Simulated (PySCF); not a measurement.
## Two-component Hartree-Fock for Cm⁷⁹⁺ (curium, charge +79)

Start: [Ne] 3s2 3p5; 3p1/2 filled at m_j = +1/2; 3p3/2 filled at m_j = -3/2, -1/2, +1/2, +3/2. Calculated with PySCF 2.14 in an uncontracted even-tempered set (17 s from 32 bohr⁻², ratio 2.4; 15 p from 42 bohr⁻², ratio 2.4; 4 d from 140 bohr⁻², ratio 2.6; 4 f from 220 bohr⁻², ratio 2.6): generalised Hartree-Fock with the X2C-1e Hamiltonian and a Gaussian nucleus; one run each with spin-orbit coupling (SO) screened by Boettger's factors, then bare. This is a chosen level, not necessarily the ground level.

```csv
spinor shell,electrons,"ε, screened SO (eV)","ε, bare SO (eV)",weight of nominal j (bare SO),"rms radius, bare SO (bohr)"
1s1/2,2,-136312.5,-136308.5,1.000,0.0143
2s1/2,2,-31749.8,-31748.8,1.000,0.0574
2p1/2,2,-30939.1,-31044.6,1.000,0.0477
2p3/2,4,-26131.2,-26107.5,1.000,0.0576
3s1/2,2,-12547.0,-12546.9,1.000,0.140
3p1/2,1,-12245.2,-12272.6,1.000,0.131
3p3/2,4,-10941.9,-10935.4,1.000,0.148
```

```json
{"quantity": "E (hartree)", "screened SO": "-23187.01877", "bare SO": "-23191.50317"}
{"quantity": "M_J", "screened SO": "1/2", "bare SO": "1/2"}
{"quantity": "⟨J²⟩", "screened SO": "0.750", "bare SO": "0.750"}
{"quantity": "⟨L²⟩", "screened SO": "2.136", "bare SO": "2.143"}
{"quantity": "⟨S²⟩", "screened SO": "0.886", "bare SO": "0.892"}
```

Each row is a mean over spinors that exchange with the open shell spreads, by up to 34.185 eV (2p1/2).

Breit and QED terms are absent; they matter most for the inner s and p1/2 levels.

Densities and radii are taken from the X2C orbitals without a picture-change correction, which distorts them close to the nucleus.
